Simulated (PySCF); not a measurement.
# Computed vibrations of AcH3(H2O)

AcH3(H2O) (singlet). PySCF 2.14.0, RKS PBE0, Ac Stuttgart RSC 1997 with ECP60, H def2-SVP, O def2-SVP; non-relativistic Hamiltonian with scalar-relativistic core potentials where named; density fitting; no spin-orbit coupling. Central differences of gradients.

```xyz
7

Ac    0.1111   -0.1105    0.1105
H     1.3119    1.2973    1.3331
H    -1.2690   -1.3357    1.3357
H     1.3119   -1.3331   -1.2973
O    -1.4400    1.4306   -1.4306
H    -1.7598    2.3205   -1.2305
H    -1.7598    1.2305   -2.3205
```

Run from Python with OMP_NUM_THREADS=2. Where DIIS fails, smearing, a level shift and second-order steps follow.
It took 3.4 min on 2 threads of Intel(R) Xeon(R) Platinum 8488C (Sapphire Rapids) (shared host).

Problem. What are the harmonic wavenumbers and infrared intensities?

Solution. Modes are labelled in Cs; negative numbers are unstable modes, those under 60 cm⁻¹ near the noise; a finer grid moves soft modes by up to 10 cm⁻¹.
| cm⁻¹ | km/mol | symmetry |
| --- | --- | --- |
| 46 | 4.7 | a'' |
| 94 | 47.9 | a'' |
| 108 | 19.3 | a' |
| 213 | 139.0 | a' |
| 300 | 479.6 | a' |
| 312 | 304.1 | a' |
| 429 | 82.9 | a'' |
| 495 | 91.7 | a'' |
| 496 | 116.2 | a' |
| 1268 | 1104.5 | a'' |
| 1271 | 1091.6 | a' |
| 1335 | 143.4 | a' |
| 1630 | 93.1 | a' |
| 3837 | 104.5 | a' |
| 3928 | 168.0 | a'' |

Problem. Is this a minimum?

Solution. Yes, within the noise of the softest modes. Ideal gas at 298.15 K and 1 bar: S = 357.6 J/(mol K), Cp = 97.9 J/(mol K), H − H(0 K) = 21.6 kJ/mol (rigid rotor, harmonic modes, spin degeneracy alone; the modes under 60 cm⁻¹ make these uncertain).
